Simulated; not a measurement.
Computed with an electronic-structure code on PBE0-D4/def2-TZVP structures; ΔE is electronic, products minus reactants. CBS: MP2 limit from def2 TZ/QZ plus the TZ coupled-cluster correction, frozen cores. This one scheme is used for every species. DFT in def2-TZVPP. One conformer a species, not always the lowest.

Consider the ligand exchange at the Si–S bond: `CCS[Si](O)(O)O` + HCl → `O[Si](O)(O)Cl` + `CCS`.

`CCS[Si](O)(O)O`:

Z-matrix (Å, degrees):
```
C
C 1 1.513
H 1 1.094 2 110.1
H 1 1.092 2 110.9 3 -119.7
H 1 1.090 2 110.7 3 120.0
S 2 1.831 1 113.1 3 177.4
H 2 1.092 1 111.3 3 59.8
H 2 1.091 1 111.6 3 -59.8
Si 6 2.109 2 100.8 1 90.0
O 9 1.635 6 106.6 2 -171.9
O 9 1.634 6 108.5 2 -47.6
O 9 1.635 6 115.3 2 69.6
H 10 0.959 9 117.1 6 50.3
H 11 0.960 9 115.6 6 153.9
H 12 0.959 9 116.8 6 66.7
```

HCl:

Z-matrix (Å, degrees):
```
Cl
H 1 1.279
```

`O[Si](O)(O)Cl`:

Cartesian coordinates in Å:
```
O -0.637 -0.294 -1.450
Si -0.001 -0.024 0.015
O 1.543 0.441 -0.140
O -0.844 1.137 0.767
Cl -0.084 -1.756 1.125
H -0.283 -1.016 -1.970
H 2.063 0.557 0.656
H -1.757 0.956 0.997
```

`CCS`:

Z-matrix (Å, degrees):
```
C
C 1 1.514
H 1 1.094 2 110.6
H 1 1.091 2 111.0 3 120.4
H 1 1.093 2 111.0 3 -119.6
S 2 1.813 1 114.1 3 -177.2
H 2 1.092 1 111.5 3 58.7
H 2 1.093 1 110.8 3 -60.2
H 6 1.343 2 96.8 1 -62.2
```

```
         species  B2PLYP energy (Eh)
`CCS[Si](O)(O)O`          -994.28216
             HCl          -460.68739
 `O[Si](O)(O)Cl`          -977.13761
           `CCS`          -477.84985
```

(1) Work out ΔE.

Largest T1 diagnostic among the species: 0.011.

Results:

(1) ΔE = (-977.13761) + (-477.84985) − (-994.28216) − (-460.68739) = -0.01791 Eh = -0.49 eV. CCSD(T)/CBS gives -0.42 eV.

In def2-TZVPP, CCSD(T) changes the Hartree–Fock value by +0.23 eV (the triples alone add +0.04 eV) and MP2 changes it by +0.23 eV. The D4 term adds +0.11 eV with B3LYP and +0.07 eV with PBE0; it sums over pairs of atoms, weighted by their polarisabilities, and B3LYP, whose exchange is more repulsive, gets the larger term.

B3LYP here is the variant with VWN-RPA as its local correlation; programs differ in this.

Wall-clock times of runs on species here (2 to 15 atoms): PBE0-D4/def2-TZVPP single point (4 runs), 0.2 to 2.1 s each on 2 to 4 threads, plus one NVIDIA H100 GPU for one of the runs; CCSD(T)/def2-TZVPP single point (4 runs), 0.25 to 62 s each on 2 to 4 threads, plus one NVIDIA H100 GPU for one of the runs; PBE0-D4/def2-TZVP relaxation (4 runs), 0.65 to 26 s each on 2 to 4 threads, plus one NVIDIA H100 GPU for one of the runs; PBE0-D4/def2-TZVP vibrational analysis (3 runs), 1.5 to 70 s each on 2 to 4 threads. They ran on AMD EPYC 7R13 or Intel Xeon Platinum 8259CL (where recorded). Some hosts and some GPUs were shared, so the times are rough. The program was a development build.
